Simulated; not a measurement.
Results of a calculation; reference values are marked as such.
Species: Th51+. Configuration: [Kr] 4d3.

Code: a radial shooting solver on a logarithmic mesh with Libxc functionals. Model: scalar-relativistic Kohn-Sham, PBE, spin-polarised, spherical densities, finite nucleus; open shells are filled with parallel spins first (spin-orbit coupling, left out, can overturn this in heavy ions); Fermi nuclear charge, rms radius 5.7848 fm.

Energy parts (eV):
part                       energy
total                  -667670.59
kinetic                 785598.52
electron-nucleus      -1575121.42
Hartree                 131261.28
exchange-correlation     -9408.96

Orbitals (lengths in bohr, moments of r in powers of bohr; <r^-3> diverges for s and p1/2):
orbital  occ.  eigenvalue (eV)  <r^-3>      <r^2>      <r>
1s up       1        -112557.1       -  0.0002786  0.01410
1s down     1        -112557.0       -  0.0002786  0.01410
2s up       1        -23028.08       -   0.004168  0.05920
2s down     1        -23023.55       -   0.004168  0.05920
2p up       3        -19716.24   43320   0.003682  0.05482
2p down     3        -19712.38   43340   0.003682  0.05482
3s up       1        -7665.480       -    0.02613   0.1511
3s down     1        -7663.185       -    0.02611   0.1511
3p up       3        -6733.816   10740    0.02755   0.1542
3p down     3        -6731.236   10740    0.02752   0.1541
3d up       5        -5920.200    1220    0.02267   0.1396
3d down     5        -5916.329    1220    0.02266   0.1396
4s up       1        -3546.146       -     0.1043   0.3045
4s down     1        -3534.373       -     0.1044   0.3046
4p up       3        -3204.467    3574     0.1145   0.3181
4p down     3        -3192.911    3568     0.1147   0.3183
4d up       3        -2881.574   399.8     0.1140   0.3157
4d down     0        -2870.006   399.6     0.1142   0.3159

The highest occupied level is 4d up at -2881.6 eV. Summed over all electrons, <r^2> = 1.713 bohr^2, which gives a Langevin (diamagnetic) susceptibility term of -1.36 x 10^-6 cm^3/mol.

The run behind this took 0.19 s of wall time on one thread (processor not recorded).
